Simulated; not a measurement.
Results at the PBE0-D4/def2-TZVP geometry: HOMO energy (B3LYP/def2-TZVPP) -6.48 eV; size of the dipole moment (ωB97M-V/def2-TZVPP) 1.72 D; HOMO–LUMO gap (PBE/def2-TZVPP) 5.25 eV.

Each molecule was computed in one conformer, which needn't be the lowest.

Task: Which molecule gave them?
A. `[SiH3][SiH]1C[SiH2]S1`
B. `CNC(=N)O`
C. `F/C=[C]1\[O][GeH2]1`
D. `O/C=[CH]\[AlH2]`

Result: B. The others give `F/C=[C]1\[O][GeH2]1`: -6.32, 4.31, 3.14; `O/C=[CH]\[AlH2]`: -6.85, 0.42, 3.52; `[SiH3][SiH]1C[SiH2]S1`: -6.89, 1.90, 4.37.

B3LYP here is the variant with VWN-RPA as its local correlation; programs differ in this.

Wall time of a run on species here: PBE0-D4/def2-TZVP vibrational analysis, 2.1 min. It ran on 2 threads of Arm Neoverse V1. Shared host; development build.
